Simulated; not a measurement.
Problem. The table gives one normalised radial function P(r) = r R(r) (large component) of Rn+ in [Hg] 6p5 (r in bohr). All-electron calculation, Dirac Kohn-Sham, PBE, spin-unpolarised, spherical densities, finite nucleus; open shells fill j = l - 1/2 first; Fermi nuclear charge, rms radius 5.6915 fm. Program: a radial shooting solver on a logarithmic mesh with Libxc functionals.

r,P
0.0009488,0.0000
0.001113,0.0001
0.001307,0.0001
0.001533,0.0001
0.001799,0.0002
0.002129,0.0002
0.002498,0.0003
0.002931,0.0005
0.00344,0.0007
0.004037,0.0010
0.004775,0.0015
0.005604,0.0022
0.006576,0.0032
0.007717,0.0047
0.009129,0.0070
0.01071,0.0103
0.01257,0.0151
0.01475,0.0219
0.01731,0.0317
0.02048,0.0461
0.02403,0.0652
0.0282,0.0908
0.0331,0.1242
0.03884,0.1662
0.04595,0.2191
0.05392,0.2756
0.06327,0.3326
0.07425,0.3810
0.08714,0.4079
0.1031,0.3956
0.121,0.3295
0.142,0.2010
0.1666,0.0147
0.1955,-0.2059
0.2312,-0.4261
0.2714,-0.5658
0.3185,-0.5826
0.3737,-0.4468
0.4386,-0.1676
0.5188,0.2242
0.6088,0.6085
0.7144,0.9185
0.8384,1.0915
0.9839,1.1057
1.164,0.9754
1.366,0.7691
1.603,0.5433
1.881,0.3435
2.225,0.1869
2.611,0.0916
3.064,0.0387
3.596,0.0138
4.22,0.0041
4.991,0.0009
5.858,0.0002
6.874,0.0000
8.067,0.0000
9.466,0.0000
11.2,0.0000
13.14,0.0000
15.42,0.0000

Which n and l does it have? It may be an empty orbital.

Solution. n = 5, l = 2: the number of nodes gives n - l - 1 = 2, the rise at small r points to l (for j = l - 1/2 the large component starts outside the nucleus as r^gamma with gamma = sqrt(l^2 - (Z/c)^2) = 1.90 and the r^(l+1) term takes over further out; the orbital of l - 1 with the same j starts with the same power, but with a larger coefficient, and does not steepen), and the extent must fit the shell. The curve is that of 5d3/2; the two j differ most near the nucleus, where j = l - 1/2 has the larger amplitude, and in heavy atoms j = l - 1/2 is also the more compact. 5d3/2: eigenvalue -57.700 eV, 2 radial nodes at r = 0.168, 0.473 bohr, <r> = 1.06 bohr, 90 % of the charge inside 1.56 bohr.

Timing: the calculation behind this took 0.21 s of wall time on one thread (processor not recorded).
